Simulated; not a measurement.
Species: Ra61+. Configuration: [Ar] 3d9 (the NIST ground configuration).

Calculated with a radial shooting solver on a logarithmic mesh with Libxc functionals: non-relativistic Kohn-Sham, LDA (Slater exchange, Perdew-Wang correlation), spin-unpolarised, spherical densities, point nucleus; relativity is left out, which matters for an element this heavy.

Energy parts (hartree):
part                       energy
total                 -19844.9968
kinetic                19842.1520
electron-nucleus      -42454.5923
Hartree                 3017.0939
exchange-correlation    -249.6503

Orbitals (lengths in bohr, moments of r in powers of bohr; <r^-3> diverges for s and p1/2; r(max) is where P^2 peaks):
| orbital | occ. | eigenvalue (hartree) | <r^-3> | r(max) |
|---|---|---|---|---|
| 1s | 2 | -3502.634 | - | 0.01142 |
| 2s | 2 | -713.6072 | - | 0.06175 |
| 2p | 6 | -694.8487 | 24620 | 0.04778 |
| 3s | 2 | -269.2118 | - | 0.1649 |
| 3p | 6 | -260.6304 | 5898 | 0.1543 |
| 3d | 9 | -245.1547 | 1069 | 0.1199 |

The highest occupied level is 3d at -6671.0 eV. For comparison, the ionisation energy in NIST's Atomic Spectra Database is 6718 eV (theoretical). In exact Kohn-Sham theory the highest level is minus the ionisation energy, but local and semilocal functionals leave it too shallow, through self-interaction and a potential that decays too fast; potentials with the right tail come closer. Summed over all electrons, <r^2> = 0.5104 bohr^2, which gives a Langevin (diamagnetic) susceptibility term of -0.404 x 10^-6 cm^3/mol. Virial ratio -V/T = 2.00014. The density falls to 0.001 e/bohr^3 at r = 0.54 bohr.

Beside tabulated values, note that spin-unpolarised runs miss the spin-polarisation part of the exchange energy of open shells.

Cost: the calculation behind this took 0.05 s (wall time) on one thread (processor not recorded).
